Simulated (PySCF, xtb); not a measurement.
C₃H₉BClN, SMILES CB(Cl)N(C)C.

GFN2-xTB run with xtb 6.7.1 at its own geometry gives an orbital gap of 5.46 eV and a dipole moment of 3.60 D.

The structure is a stationary point at B3LYP-D3(BJ)/def2-SVP. Other conformers were not sampled.

### Question
What does PBE/def2-TZVP run with PySCF give? (The exact figures need the calculation; the answer reports its results.)

### Answer
gap 5.54 eV (levels -5.97 and -0.44 eV), dipole 2.68 D.
